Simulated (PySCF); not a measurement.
Screening by computed properties: pick the candidate that meets the target.

Each SMILES stands for a single optimised conformer of the isolated species, non-relativistic unless stated; the electronic structure was computed with PySCF and density fitting.

The conformers computed, where there is a choice (atom-mapped SMILES and torsion angles):
- `[CH3:1][CH2:2][C@H:3]1[CH2:4][C@H:5]([SiH2:6][O:7][SiH3:8])[CH2:9]1`: C1–C2–C3–C4 -175°, C4–C5–Si6–O7 -170°
- `[CH3:1][C@@H:2]([SiH3:3])[C@:4]([CH3:5])([CH:6]=[O:7])[CH2:8][SiH3:9]`: C1–C2–C4–C5 -54°, C2–C4–C6–O7 21°, C2–C4–C8–Si9 56°
- `[CH3:1][SiH2:2][C@H:3]([F:4])[C:5]#[C:6][SiH2:7][PH2:8]`: C1–Si2–C3–F4 175°, H–P8–Si7–C6 -167°, H–P8–Si7–C6 -74°
- `[CH:1]#[C:2][Si@H:3]1[CH:4]=[C:5]([O:6][CH:7]=[O:8])[SiH2:9][O:10]1`: C4–C5–O6–C7 180°, C5–O6–C7–O8 0°

(1) Wanted: dipole moment between 1.4 D and 3.2 D (PBE0/pcSseg-1) and HOMO–LUMO gap above 6.7 eV (PBE0/pcSseg-1), at GFN2-xTB geometries. Which candidate meets both?
A. `[C@H]([C@](C[SiH3])(C)C=O)(C)[SiH3]`
B. `[C@H]1(C[C@H](C1)[SiH2]O[SiH3])CC`
C. `[Si@@H]1(C#C)O[SiH2]C(=C1)OC=O`
D. `F[C@H](C#C[SiH2]P)[SiH2]C`

Answers

(1) D. Computed values:
```
                            species  dipole moment  HOMO–LUMO gap
  [C@H]1(C[C@H](C1)[SiH2]O[SiH3])CC         1.00 D        7.95 eV
          F[C@H](C#C[SiH2]P)[SiH2]C         1.80 D        6.87 eV
     [Si@@H]1(C#C)O[SiH2]C(=C1)OC=O         2.89 D        6.61 eV
[C@H]([C@](C[SiH3])(C)C=O)(C)[SiH3]         3.49 D        6.49 eV
```

Time and hardware: 4 timed runs behind this (PBE0/pcSseg-1 NMR shielding; inputs of 16 to 25 atoms) took 47 s to 2.4 min of wall time each, on one thread of Arm Neoverse N1 or Arm Neoverse V2. The hosts were shared, so the times are rough.
